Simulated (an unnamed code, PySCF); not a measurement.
Breaking the N5–H6 bond in AlH6N (SMILES N.[AlH3]) (multiplicity 1 held, fragments rigid). Energies count from the point at 1.016 Å.
Geometry at that point (charge 0, multiplicity 1):
```xyz
8

Al    -0.64629    -0.10851     0.47669
H      0.06708    -0.81536     1.71784
H     -1.09282     1.41420     0.65275
H     -1.52516    -1.02711    -0.48912
N      1.00801     0.16924    -0.74348
H      0.74689     0.62278    -1.61427
H      1.44480    -0.71875    -0.97341
H      1.70493     0.75018    -0.28635
```

Unrestricted levels (U-) break spin symmetry where that is lower. Curves can end on different states.

Rows in 6-31G* carry no dispersion term and start afresh at each structure (6-31G* with six Cartesian d functions).

Programs: the unnamed code with Gaussian orbitals; PySCF for 6-31G* rows.

One of these levels gives 114.33 kcal/mol for the energy at R = 3.251 Å. Which?
A. U-PBE/cc-pV(T+d)Z
B. R-B3LYP/6-31G*
C. U-HF/cc-pV(T+d)Z

A, U-PBE/cc-pV(T+d)Z. The others give 95.44 (U-HF/cc-pV(T+d)Z), 156.38 (R-B3LYP/6-31G*)

Doubts at one or more of the structures used: a spin-contaminated determinant (U-HF/cc-pV(T+d)Z, U-PBE/cc-pV(T+d)Z); a restricted determinant that unrestricted orbitals would lower (R-B3LYP/6-31G*).
